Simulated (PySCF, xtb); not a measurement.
In(H)(Br)(Et) (C2H6BrIn), SMILES [InH]([CH2]C)[Br]. Other conformers were not sampled.

Harmonic wavenumbers (cm⁻¹) from GFN2-xTB (xtb) at its own minimum, in rising order: 28, 44, 172, 181, 234, 284, 413, 446, 627, 914, 970, 1056, 1152, 1203, 1385, 1403, 1437, 1480, 1483, 2924, 2931, 2980, 2986, 2993.

What does PBE0-D3(BJ)/def2-SVP in PySCF give at its own minimum? (Estimate from the structure and the level; the computed values follow.)

19, 62, 212, 215, 252, 359, 457, 522, 637, 941, 969, 1063, 1195, 1239, 1395, 1433, 1469, 1477, 1810, 3043, 3075, 3125, 3127, 3146. Paired by order, the mean absolute difference is 64 cm⁻¹ and the zero-point energies are 42.5 and 44.7 kcal/mol.
